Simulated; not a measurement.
Reaction (formal exchange of groups at a Zn–C bond): `CC[CH2][Zn][CH3]` + CH₃OH → `[CH3][Zn][CH2]O` + `CCC`

Isolated molecules relaxed with PBE0-D4/def2-TZVP; ΔE leaves out vibrations. CBS: MP2 limit from def2 TZ/QZ plus the TZ coupled-cluster correction, frozen cores. This one scheme is used for every species. DFT in def2-TZVPP. Scalar relativity is left out up to krypton. One conformer a species, not always the lowest.

```tsv
level	ΔE (kJ/mol)	difference from CCSD(T)/CBS
PBE0-D4	11.2	-2.4
ωB97M-V	10.7	-2.9
B2PLYP	9.3	-4.3
PBE	5.1	-8.5
r2SCAN	8.5	-5.1
MP2/def2-TZVPP	16.7	3.1
CCSD/def2-TZVPP	13.5	-0.1
CCSD(T)/def2-TZVPP	14.1	0.5
SCS-MP2/def2-QZVPP	14.2	0.6
MP2/CBS(def2)	16.2	2.6
CCSD(T)/CBS	13.6	0
```

Largest T1 diagnostic among the species: 0.013.

In def2-TZVPP, CCSD(T) changes the Hartree–Fock value by +3.5 kJ/mol (the triples alone add +0.6 kJ/mol) and MP2 by +6.0 kJ/mol. From PBE to PBE0 (25 % exact exchange), in def2-TZVPP and without D4, ΔE moves by +3.7 kJ/mol.

CCSD(T)/CBS has its own doubt, a few kJ/mol, so smaller differences from it don't rank the levels.

Wall-clock times of runs on species here: PBE0-D4/def2-TZVP vibrational analysis (3 runs), 29 s to 2.1 min each. They ran on 2 threads of AMD EPYC 7R13 (where recorded), plus one NVIDIA H100 GPU for one of the runs. Some shared hosts and GPUs; development build.
